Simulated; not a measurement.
A set of 12 reactions (ligand exchange), with CCSD(T)/CBS values in kJ/mol:

```
                                                                    reaction      ΔE
        `BB[SiH2]C` + `[OH][Al]([OH])[F]` → `B[O][Al]([OH])[F]` + `B[SiH2]C`  -123.4
                 `[AlH2][CH]1C[SiH2]1` + CH₃OH → `C[O][AlH2]` + `C1C[SiH2]1`  -108.6
                         `C=N[SiH](C)Cl` + `OC=S` → `C[SiH](Cl)OC=S` + `C=N`   -43.0
        `[OH][GaH][Si](F)(F)F` + `N=C=O` → `O=C=N[Si](F)(F)F` + `[OH][GaH2]`   -93.2
       `[NH2][GeH2][NH][SiH](N)F` + HBr → `N[SiH](F)Br` + `[NH2][GeH2][NH2]`    -8.2
                     `FC([SiH3])B[SiH3]` + CH₃NH₂ → `CNB[SiH3]` + `FC[SiH3]`  -139.1
                           `BC1[SiH2]S1` + `CBNC` → `BN(C)BC` + `C1[SiH2]S1`   -61.0
`B/C=N\BF` + `[OH][Ga]([Cl])[O][SiH3]` → `B[O][Ga]([Cl])[O][SiH3]` + `C=NBF`  -131.6
               `F[SiH]([SiH3])O[SiH3]` + H₂S → `F[SiH]([SiH3])S` + `O[SiH3]`    58.1
       `O[BH][GaH][GeH3]` + `[OH][GeH3]` → `[GeH3][O][GeH3]` + `O[BH][GaH2]`    13.9
               `N[SiH2][S][GeH3]` + `OB(O)O` → `OB(O)[O][GeH3]` + `N[SiH2]S`    25.3
                              `O=COC[SiH2]S` + CH₃SH → `CS[SiH2]S` + `COC=O`   -86.2
```

Computed with an electronic-structure code on PBE0-D4/def2-TZVP structures; ΔE is electronic, products minus reactants. CBS: MP2 limit from def2 TZ/QZ plus the TZ coupled-cluster correction, frozen cores. This one scheme is used for every species. Functionals use def2-TZVPP. B3LYP here is the variant with VWN-RPA as its local correlation; programs differ in this. For Br, Ga, Ge outer-core shells are correlated without core-valence functions, which leaves a few kJ/mol of doubt a bond. Scalar relativity is left out up to krypton. Each species was taken in one conformer, which may not be the lowest. Close contacts that the SMILES don't draw, and that count in the energies: N···B 1.97 Å in `B/C=N\BF`.

Give the mean, mean absolute and largest difference (level minus CCSD(T)/CBS, kJ/mol) for: r2SCAN-D4, PBE0-D4, B3LYP-D4, ωB97X-V, ωB97M-V, B2PLYP, PBE, r2SCAN, PBE0, MP2/def2-TZVPP, CCSD/def2-TZVPP, CCSD(T)/def2-TZVPP, HF/def2-QZVPP, MP2/def2-QZVPP. (Best estimate.)

The program gave:
```json
{"level": "r2SCAN-D4", "mean": "2.5", "mean absolute": "4.6", "largest": "12.8"}
{"level": "PBE0-D4", "mean": "4.6", "mean absolute": "7.4", "largest": "12.9"}
{"level": "B3LYP-D4", "mean": "-0.5", "mean absolute": "3.4", "largest": "-10.2"}
{"level": "ωB97X-V", "mean": "-1.4", "mean absolute": "2.8", "largest": "-7.5"}
{"level": "ωB97M-V", "mean": "-0.3", "mean absolute": "2.0", "largest": "-3.6"}
{"level": "B2PLYP", "mean": "-3.3", "mean absolute": "3.9", "largest": "-10.7"}
{"level": "PBE", "mean": "7.0", "mean absolute": "11.9", "largest": "25.2"}
{"level": "r2SCAN", "mean": "2.2", "mean absolute": "4.9", "largest": "12.5"}
{"level": "PBE0", "mean": "3.4", "mean absolute": "7.3", "largest": "-12.8"}
{"level": "MP2/def2-TZVPP", "mean": "-2.1", "mean absolute": "3.2", "largest": "-9.0"}
{"level": "CCSD/def2-TZVPP", "mean": "-3.1", "mean absolute": "5.6", "largest": "-9.5"}
{"level": "CCSD(T)/def2-TZVPP", "mean": "-1.1", "mean absolute": "3.2", "largest": "6.3"}
{"level": "HF/def2-QZVPP", "mean": "-16.0", "mean absolute": "19.6", "largest": "-38.3"}
{"level": "MP2/def2-QZVPP", "mean": "-1.6", "mean absolute": "3.1", "largest": "-7.9"}
```

The largest T1 diagnostic in the set is 0.018, for `N=C=O` (customary mark 0.02).

CCSD(T)/CBS is a level of theory with its own doubt, and the functionals carry their triple-zeta basis error, so these figures describe this set and don't rank the functionals.

Wall times of runs on species here (2 to 14 atoms): PBE0-D4/def2-TZVPP single point (48 runs), 0.25 to 11 s each on 2 to 4 threads, plus one NVIDIA H100 GPU for 3 of the runs; B3LYP-D4/def2-TZVPP single point (48 runs), 0.25 to 15 s each on 2 to 4 threads, plus one NVIDIA H100 GPU for 3 of the runs; B97M-V/def2-TZVPP single point (40 runs), 0.55 to 20 s each on 2 to 4 threads, plus one NVIDIA H100 GPU for one of the runs; CCSD(T)/def2-QZVPP single point (11 runs), 4.3 to 87 s each on 2 to 4 threads, plus one NVIDIA H100 GPU for 3 of the runs; PBE0-D4/def2-TZVP relaxation (48 runs), 0.6 s to 3.9 min each on 2 to 4 threads, plus one NVIDIA H100 GPU for 4 of the runs; PBE0-D4/def2-TZVP vibrational analysis (40 runs), 2.9 s to 6.4 min each on 2 to 4 threads, plus one NVIDIA H100 GPU for one of the runs. They ran on various AMD EPYC, Arm Neoverse and Intel Xeon processors (where recorded). Some hosts and some GPUs were shared, and the program was a development build.
